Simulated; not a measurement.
def2 core potentials replace the inner electrons of Sn.

Species: [(CF3Sn)12O14(OH)6]2+ (charge 2, multiplicity 1).

**Question.** Give a relaxed geometry from PBE-D3(BJ)/def2-SVP.

**Answer.** One answer among several that fit: the end point of this relaxation, one of several conformers.
Distances (Å; the Sn–Sn pairs are non-bonded contacts across oxo bridges, the rest are bonds): Sn1–Sn2 3.295, Sn1–Sn6 3.295, Sn1–O7 2.136, Sn1–O12 2.135, Sn1–O20 2.089, Sn1–O25 2.090, Sn1–C33 2.235, Sn2–Sn3 3.295, Sn2–O7 2.090, Sn2–O8 2.090, Sn2–O20 2.136, Sn2–O21 2.135, Sn2–C37 2.234, Sn3–Sn4 3.295, Sn3–O8 2.135, Sn3–O9 2.136, Sn3–O21 2.090, Sn3–O22 2.089, Sn3–C41 2.235, Sn4–Sn5 3.295, Sn4–O9 2.090, Sn4–O10 2.090, Sn4–O22 2.136, Sn4–O23 2.135, Sn4–C45 2.234, Sn5–Sn6 3.295, Sn5–O10 2.135, Sn5–O11 2.136, Sn5–O23 2.090, Sn5–O24 2.089, Sn5–C49 2.234, Sn6–O11 2.089, Sn6–O12 2.090, Sn6–O24 2.136, Sn6–O25 2.135, Sn6–C53 2.234, O7–Sn13 2.151, O8–Sn14 2.148, O9–Sn14 2.152, O10–Sn15 2.148, O11–Sn15 2.151, O12–Sn13 2.148, Sn13–O16 2.121, Sn13–O17 2.157, Sn13–O19 2.158, Sn13–C57 2.229, Sn14–O16 2.121, Sn14–O17 2.158, Sn14–O18 2.158, Sn14–C61 2.229, Sn15–O16 2.121, Sn15–O18 2.158, Sn15–O19 2.157, Sn15–C65 2.229, O17–H69 0.978, O18–H70 0.978, O19–H71 0.978, O20–Sn26 2.151, O21–Sn26 2.148, O22–Sn27 2.152 (the first ones only). Angles (°): Sn2–Sn1–Sn6 118.5, Sn2–Sn1–O7 38.3, Sn2–Sn1–O12 106.7, Sn2–Sn1–O20 39.3, Sn2–Sn1–O25 121.0, Sn2–Sn1–C33 121.9, Sn6–Sn1–O7 106.9, Sn6–Sn1–O12 38.3, Sn6–Sn1–O20 121.2, Sn6–Sn1–O25 39.2, Sn6–Sn1–C33 118.8, O7–Sn1–O12 77.4, O7–Sn1–O20 77.4, O7–Sn1–O25 136.2, O7–Sn1–C33 113.5, O12–Sn1–O20 136.1, O12–Sn1–O25 77.4, O12–Sn1–C33 111.5, O20–Sn1–O25 97.4, O20–Sn1–C33 111.3, O25–Sn1–C33 108.9, Sn1–Sn2–Sn3 118.5, Sn1–Sn2–O7 39.3, Sn1–Sn2–O8 121.1, Sn1–Sn2–O20 38.2, Sn1–Sn2–O21 106.7, Sn1–Sn2–C37 121.4, Sn3–Sn2–O7 121.3, Sn3–Sn2–O8 39.2, Sn3–Sn2–O20 106.9, Sn3–Sn2–O21 38.3, Sn3–Sn2–C37 119.3, O7–Sn2–O8 97.5, O7–Sn2–O20 77.3, O7–Sn2–O21 136.1, O7–Sn2–C37 110.7, O8–Sn2–O20 136.2, O8–Sn2–O21 77.4, O8–Sn2–C37 109.3, O20–Sn2–O21 77.4, O20–Sn2–C37 113.2, O21–Sn2–C37 112.0, Sn2–Sn3–Sn4 118.5, Sn2–Sn3–O8 38.3, Sn2–Sn3–O9 106.9, Sn2–Sn3–O21 39.2, Sn2–Sn3–O22 121.2, Sn2–Sn3–C41 118.6, Sn4–Sn3–O8 106.7, Sn4–Sn3–O9 38.3, Sn4–Sn3–O21 121.0, Sn4–Sn3–O22 39.3, Sn4–Sn3–C41 122.1, O8–Sn3–O9 77.4, O8–Sn3–O21 77.4, O8–Sn3–O22 136.2, O8–Sn3–C41 111.4, O9–Sn3–O21 136.1, O9–Sn3–O22 77.4, O9–Sn3–C41 113.5 (the first ones only).
